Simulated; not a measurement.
Reaction (substitution at a C–Zn bond): `C#[C][Zn][F]` + `CN[SiH2]F` → `C#CN(C)[SiH2]F` + `[F][ZnH]`

Gas-phase electronic energies from the program, PBE0-D4/def2-TZVP geometries. CCSD(T)/CBS adds triple-zeta CCSD(T) − MP2 to the extrapolated MP2 energy (def2 sets, frozen cores). DFT in def2-TZVPP. Scalar relativity is left out up to krypton. One conformer a species, not always the lowest.

`C#[C][Zn][F]`:

Cartesian coordinates in Å:
```
C -0.911 0.533 -1.200
C -0.222 0.130 -0.293
Zn 0.830 -0.485 1.093
F 1.822 -1.066 2.400
H -1.519 0.888 -2.000
```

`CN[SiH2]F`:

Cartesian coordinates in Å:
```
C -1.139 0.588 0.584
N -0.018 -0.329 0.531
Si 1.142 -0.393 -0.700
F 0.644 -1.092 -2.058
H -2.074 0.139 0.230
H -1.298 0.958 1.601
H -0.930 1.454 -0.047
H -0.101 -1.113 1.159
H 2.280 -1.205 -0.213
H 1.495 0.992 -1.086
```

`C#CN(C)[SiH2]F`:

Cartesian coordinates in Å:
```
C -0.117 -0.345 2.511
C -0.055 -0.129 1.329
N 0.018 0.124 0.015
C 1.208 0.836 -0.446
Si -1.132 -0.570 -1.066
F -0.687 -2.016 -1.579
H -0.179 -0.541 3.553
H 1.309 1.783 0.087
H 2.111 0.241 -0.286
H 1.110 1.044 -1.513
H -2.408 -0.727 -0.345
H -1.180 0.299 -2.261
```

`[F][ZnH]`:

Cartesian coordinates in Å:
```
F -0.565 -0.444 -1.506
Zn 0.027 0.022 0.073
H 0.537 0.422 1.433
```

```json
{"level": "r2SCAN-D4", "ΔE (kJ/mol)": "74.5"}
{"level": "PBE0-D4", "ΔE (kJ/mol)": "70.5"}
{"level": "ωB97M-V", "ΔE (kJ/mol)": "80.4"}
{"level": "SCS-MP2/def2-QZVPP", "ΔE (kJ/mol)": "90.6"}
```

(1) What does CCSD(T)/CBS give? (Estimate.)

Largest T1 diagnostic among the species: 0.018.

## Answers

(1) The program gave: +88.8 kJ/mol. The listed levels differ from it by -14.3, -18.3, -8.4, 1.8 kJ/mol.

From PBE to PBE0 (25 % exact exchange), in def2-TZVPP and without D4, ΔE moves by +4.6 kJ/mol. The D4 term adds −7.3 kJ/mol with B3LYP and −4.2 kJ/mol with PBE0; it sums over pairs of atoms, weighted by their polarisabilities, and B3LYP, whose exchange is more repulsive, gets the larger term.

B3LYP here is the variant with VWN-RPA as its local correlation; programs differ in this.

CCSD(T)/CBS has its own doubt, a few kJ/mol, so smaller differences from it don't rank the levels.

Wall times of runs on species here (3 to 12 atoms): PBE0-D4/def2-TZVPP single point (4 runs), 0.81 to 3.5 s each on 2 to 4 threads; r2SCAN-D4/def2-TZVPP single point (4 runs), 1.5 to 5.5 s each on 2 to 4 threads; wB97M-V/def2-TZVPP single point (4 runs), 2.7 to 13 s each on 2 to 4 threads; MP2/def2-QZVPP single point (2 runs), 23 to 33 s each on 2 to 4 threads; PBE0-D4/def2-TZVP vibrational analysis (3 runs), 9.5 s to 3.2 min each on 2 threads; CCSD(T)/def2-TZVPP single point (2 runs), 12 s to 4.9 min each on 2 to 4 threads, plus one NVIDIA H100 GPU for one of the runs. They ran on AMD EPYC 7R13 or Arm Neoverse V1 (where recorded). Some hosts and some GPUs were shared, and the program was a development build.
